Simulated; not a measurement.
Computed with an electronic-structure code on PBE0-D4/def2-TZVP structures; ΔE is electronic, products minus reactants. CCSD(T)/CBS adds triple-zeta CCSD(T) − MP2 to the extrapolated MP2 energy (def2 sets, frozen cores). Functionals use def2-TZVPP. B3LYP here is the variant with VWN-RPA as its local correlation; programs differ in this. For Ge outer-core shells are correlated without core-valence functions, which leaves a few kJ/mol of doubt a bond. Scalar relativity is left out up to krypton. One conformer a species, not always the lowest.

`CB(O)C=O` + `[OH][GeH]([F])[SiH3]` → `O=CB(O)[SiH3]` + `[CH3][GeH]([OH])[F]`  (redistribution)

| level | ΔE (eV) |
| --- | --- |
| BLYP-D4 | 0.48 |
| B3LYP-D4 | 0.49 |
| BHLYP-D4 | 0.49 |
| PBE | 0.47 |

**Question.** What does CCSD(T)/CBS give? (Best estimate.)

**Answer.** The calculation gave: +0.41 eV. The listed levels differ from it by 0.07, 0.08, 0.08, 0.06 eV.

Largest T1 diagnostic among the species: 0.016.

Leaving LDA and LC-ωPBE aside and taking each functional with its dispersion term where it has one, the values, not all of them listed here, spread over 0.05 eV, from PBE-QIDH to BHLYP-D4. In def2-TZVPP, CCSD(T) changes the Hartree–Fock value by −0.08 eV (the triples alone add −0.01 eV) and MP2 changes it by −0.07 eV.

CCSD(T)/CBS has its own doubt, a few kJ/mol and more with outer-core shells, so smaller differences from it don't rank the levels.

Wall-clock times of runs on species here (9 to 10 atoms): BLYP-D4/def2-TZVPP single point (4 runs), 1.5 to 2.7 s each; PBE0-D4/def2-TZVP vibrational analysis (4 runs), 86 s to 3 min each. They ran on 2 to 4 threads of Arm Neoverse V1 or Arm Neoverse V2 (where recorded). Some hosts were shared, so the times are rough. The program was a development build.
